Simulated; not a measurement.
Consider the redistribution: `[SiH3][Sb]([SiH3])[Cl]` + `NBCN` → `[SiH3][SbH][Cl]` + `NBC(N)[SiH3]`.

Isolated molecules relaxed with PBE0-D4/def2-TZVP; ΔE leaves out vibrations. CCSD(T)/CBS is the MP2 limit (def2-TZVPP, def2-QZVPP) plus CCSD(T) − MP2 in def2-TZVPP, frozen cores. Functionals use def2-TZVPP. def2 core potentials past Kr. For Sb outer-core shells are correlated without core-valence functions, which leaves a few kJ/mol of doubt a bond. One conformer a species, not always the lowest.

| level | ΔE (kcal/mol) | difference from CCSD(T)/CBS |
| --- | --- | --- |
| PBE-D4 | 10.3 | 0.3 |
| PBE0-D4 | 10.4 | 0.4 |
| ωB97X-V | 8.6 | -1.4 |
| ωB97M-V | 8.3 | -1.7 |
| r2SCAN | 9.2 | -0.8 |
| PBE0 | 10.3 | 0.3 |
| HF/def2-TZVPP | 9.3 | -0.7 |
| MP2/def2-TZVPP | 9.3 | -0.7 |
| SCS-MP2/def2-TZVPP | 8.8 | -1.2 |
| CCSD/def2-TZVPP | 8.5 | -1.5 |
| HF/def2-QZVPP | 9.2 | -0.8 |
| MP2/def2-QZVPP | 10.1 | 0.1 |
| SCS-MP2/def2-QZVPP | 9.5 | -0.5 |
| HF/CBS(def2) | 9.2 | -0.8 |
| MP2/CBS(def2) | 10.7 | 0.7 |
| CCSD/CBS(def2) | 10.0 | 0.0 |
| CCSD(T)/CBS | 10.0 | 0 |

Largest T1 diagnostic among the species: 0.013.

CCSD(T)/CBS has its own doubt, a few kJ/mol and more with outer-core shells, so smaller differences from it don't rank the levels.

Wall-clock times of runs on species here (7 to 14 atoms): PBE-D4/def2-TZVPP single point (4 runs), 0.85 to 3.6 s each; CCSD(T)/def2-TZVPP single point (4 runs), 17 s to 5.3 min each. They ran on 2 to 4 threads of various AMD EPYC, Arm Neoverse and Intel Xeon processors. The hosts were shared with other jobs. The program was a development build.
